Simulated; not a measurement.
Neutral rutherfordium inside a hard spherical wall (all orbitals vanish at R), configuration held at [Rn] 5f14 6d2 7s2 and not refilled when levels cross. Calculated with a radial shooting solver on a logarithmic mesh with Libxc functionals: scalar-relativistic Kohn-Sham, r2SCAN, spin-polarised, spherical densities, finite nucleus; open shells are filled with parallel spins first (spin-orbit coupling, left out, can overturn this in heavy ions); meta-GGA in the generalised Kohn-Sham scheme; Fermi nuclear charge, rms radius 5.95 fm (estimated from 0.836 A^(1/3) + 0.57 fm). Eigenvalues in eV for spin up, with the zero of energy where the potential of the charges vanishes at infinity; a dash marks a level that is unbound or too diffuse for the functional's potential to be trusted. A positive occupied level is held by the wall or, in an anion where self-interaction has pushed it up, behind a barrier. The pressure on the wall is -dE/dV.

| R (bohr) | E (hartree) | kinetic (hartree) | e(6p) | e(5f) | e(7s) | e(6d) | e(7p, empty) | e(7d, empty) | pressure (GPa) |
|---|---|---|---|---|---|---|---|---|---|
| free | -38465.6433 | 48113.808 | -34.672 | -17.842 | -6.400 | -2.540 | -1.175 | - | 0 |
| 15 | -38465.6433 | 48113.808 | -34.671 | -17.841 | -6.399 | -2.539 | -1.167 | 1.484 | < 0.0001 |
| 10 | -38465.6424 | 48113.816 | -34.594 | -17.761 | -6.348 | -2.475 | -0.972 | 3.497 | 0.0215 |
| 8 | -38465.6357 | 48113.870 | -34.264 | -17.418 | -6.112 | -2.190 | -0.366 | 6.132 | 0.303 |
| 6 | -38465.5738 | 48114.247 | -32.754 | -15.826 | -4.787 | -0.810 | 2.412 | 13.434 | 5.08 |
| 3.5 | -38464.1983 | 48120.314 | -23.575 | -5.467 | 12.259 | 10.912 | 31.485 | 61.769 | 398 |
| 3 | -38462.5101 | 48127.606 | -17.225 | 1.707 | 28.821 | 20.376 | 56.101 | 95.692 | 1360 |

Time and hardware: 7 timed runs behind this took 0.4 to 0.48 s of wall time each (median 0.45 s), on one thread of Arm Neoverse N1. The hosts were shared with other jobs.
